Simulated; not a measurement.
Reaction (formal exchange of groups at a B–C bond): `N=CB[SiH3]` + BH₃ → `BB[SiH3]` + `C=N`

Calculated with an electronic-structure code (gas phase, PBE0-D4/def2-TZVP geometries, no zero-point term in ΔE). CCSD(T)/CBS adds triple-zeta CCSD(T) − MP2 to the extrapolated MP2 energy (def2 sets, frozen cores). This one scheme is used for every species. Functionals use def2-TZVPP. B3LYP here is the variant with VWN-RPA as its local correlation; programs differ in this. Each species was taken in one conformer, which may not be the lowest.

| level | ΔE (eV) |
| --- | --- |
| B3LYP-D4 | -0.22 |
| CCSD/def2-TZVPP | -0.16 |

Q: What does CCSD(T)/CBS give? (Best estimate.)

A: Computed: -0.17 eV. The listed levels differ from it by -0.05, 0.01 eV.

Q: What do rigid-rotor, harmonic-oscillator terms from PBE0-D4/def2-TZVP frequencies (298.15 K, 1 bar) make of the CCSD(T)/CBS value? (An estimate is asked.)

A: the program gave: ΔZPE = +0.06 eV, ΔH = -0.13 eV, ΔS = 15 J/(mol·K), ΔG = -0.17 eV. Modes under 50 cm⁻¹ make the entropy rough.

Largest T1 diagnostic among the species: 0.015.

At CCSD(T), def2-SVP lies +0.05 eV from the extrapolated value and def2-TZVPP +0.01 eV. From r2SCAN to r2SCAN0 (25 % exact exchange), in def2-TZVPP and without D4, ΔE moves by +0.04 eV. Leaving LDA and LC-ωPBE aside and taking each functional with its dispersion term where it has one, the values, not all of them listed here, spread over 0.21 eV, from B97M-V to BHLYP-D4. LDA lies −0.05 eV from PBE without D4.

CCSD(T)/CBS has its own doubt, a few kJ/mol and more with outer-core shells, so smaller differences from it don't rank the levels.

Wall times of runs on species here (4 to 10 atoms): CCSD(T)/def2-SVP single point (4 runs), 0.3 to 8 s each; B3LYP-D4/def2-TZVPP single point (4 runs), 0.55 to 8.5 s each; B97M-V/def2-TZVPP single point (4 runs), 1.1 to 19 s each; PBE0-D4/def2-TZVP vibrational analysis (4 runs), 3.5 s to 4 min each. They ran on 2 threads of Arm Neoverse N1 or Intel Xeon Platinum 8581C (where recorded). Some hosts were shared with other jobs. The program was a development build.
